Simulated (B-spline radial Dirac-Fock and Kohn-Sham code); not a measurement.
## EELS cross sections of the Cn M4 edge

System: neutral copernicium, configuration 1s2 2s2 2p6 3s2 3p6 3d10 4s2 4p6 4d10 4f14 5s2 5p6 5d10 5f14 6s2 6p6 6d10 7s2 (predicted ground configuration). Method: the first Born approximation with generalised oscillator strengths from a Dirac-Hartree-Slater potential (longitudinal and transverse terms; continuum final states only, so no white lines or fine structure). Computed with an atomic code on a B-spline grid. The edge is taken at 6630.4 eV (orbital energy of the model).

Input file task.json (cfg lists n, l and occupation; rrms is the nuclear radius in fm):

```json
{"items": [{
  "Z": 112,
  "q": 0,
  "cfg": [[1, 0, 2], [2, 0, 2], [2, 1, 6], [3, 0, 2], [3, 1, 6], [3, 2, 10], [4, 0, 2], [4, 1, 6], [4, 2, 10], [4, 3, 14], [5, 0, 2], [5, 1, 6], [5, 2, 10], [5, 3, 14], [6, 0, 2], [6, 1, 6], [6, 2, 10], [7, 0, 2]],
  "A": 285,
  "rrms": 6.0716,
  "do": "eels",
  "beams": [[60, 20], [60, 50], [80, 5], [80, 10], [80, 20], [100, 5], [100, 10], [100, 20], [120, 10], [120, 20], [200, 5], [200, 50], [300, 5], [300, 10]]
}]}
```

Launch: `python xray2_run.py task.json out`

Partial cross sections σ(β, Δ) in barn, integrated over a window Δ above the edge and up to the collection semi-angle β, for parallel illumination:

```csv
E₀ (kV),β (mrad),Δ = 25 eV,Δ = 50 eV,Δ = 100 eV,Δ = 200 eV,Δ = 300 eV
60,20,0.124,0.448,1.16,2.54,3.82
60,50,0.626,2.26,5.85,12.9,19.4
80,5,0.0114,0.0413,0.107,0.233,0.351
80,10,?,?,?,?,?
80,20,0.169,0.613,1.58,3.47,5.21
100,5,0.0147,0.0537,0.139,0.303,0.455
100,10,0.0577,0.210,0.542,1.18,1.78
100,20,0.212,0.770,1.99,4.36,6.56
120,10,0.0708,0.258,0.666,1.45,2.19
120,20,0.253,0.920,2.38,5.21,7.84
200,5,0.0333,0.122,0.314,0.686,1.03
200,50,1.09,3.96,10.3,22.7,34.5
300,5,0.0570,0.208,0.538,1.17,1.76
300,10,0.209,0.763,1.97,4.31,6.48
```

Question: Give the row for 80 kV and 10 mrad.

Answer: 0.0448 b for 25 eV, 0.163 b for 50 eV, 0.420 b for 100 eV, 0.919 b for 200 eV, 1.38 b for 300 eV.
